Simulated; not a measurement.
Reactions of CH6Si, SMILES `C[SiH3]`.

Calculated with an electronic-structure code (gas phase, PBE0-D4/def2-TZVP geometries, no zero-point term in ΔE). CBS: MP2 limit from def2 TZ/QZ plus the TZ coupled-cluster correction, frozen cores. Small cases extrapolate CCSD(T) itself. DFT in def2-TZVPP. Open shells (•) are unrestricted, without spin–orbit coupling. Spin–orbit coupling would lower the free atoms: a little for C, Cl, Si. Scalar relativity is left out up to krypton. One conformer a species, not always the lowest.

```csv
reaction,CCSD(T)/CBS(def2) (kJ/mol)
`C[SiH3]` + `[CH3]`• → `[CH2][SiH3]`• + CH₄,-16
`C[SiH3]` + `C[SiH](N)O` → `C[SiH](N)O[SiH3]` + CH₄,-114
`C[SiH3]` + `OPS` → `OP([SiH3])S` + CH₄,-17
`C[SiH3]` + `CB(N)O` → `CB(N)O[SiH3]` + CH₄,-98
`C[SiH3]` → CH₄ + `[SiH2]`,231
`C[SiH3]` → `[CH3]`• + `[SiH3]`•,?
`C[SiH3]` + `[OH][Zn][O][SiH3]` → `[SiH3][O][Zn][O][SiH3]` + CH₄,-114
`C[SiH3]` → `[CH2]` (triplet) + SiH₄,?
`C[SiH3]` → C• + 6 H• + Si•,2632
`C[SiH3]` + Cl• → `[CH2][SiH3]`• + HCl,?
```

Fill in the missing values. (Estimate.)

The calculation gave: `C[SiH3]` → `[CH3]`• + `[SiH3]`•: +390.0 kJ/mol; `C[SiH3]` → `[CH2]` (triplet) + SiH₄: +474.6 kJ/mol; `C[SiH3]` + Cl• → `[CH2][SiH3]`• + HCl: +5.7 kJ/mol.

Largest T1 diagnostic: 0.016, for `[OH][Zn][O][SiH3]`.

Extrapolated directly: `C[SiH3]` → CH₄ + `[SiH2]`; `C[SiH3]` → `[CH3]`• + `[SiH3]`•; `C[SiH3]` → `[CH2]` (triplet) + SiH₄; `C[SiH3]` → C• + 6 H• + Si•.

Wall times of runs on species here: PBE0-D4/def2-TZVP vibrational analysis (16 runs), 0.9 s to 2.8 min each. They ran on 2 to 4 threads of various AMD EPYC and Arm Neoverse processors (where recorded), plus one NVIDIA H100 GPU for one of the runs. Some shared hosts and GPUs; development build.
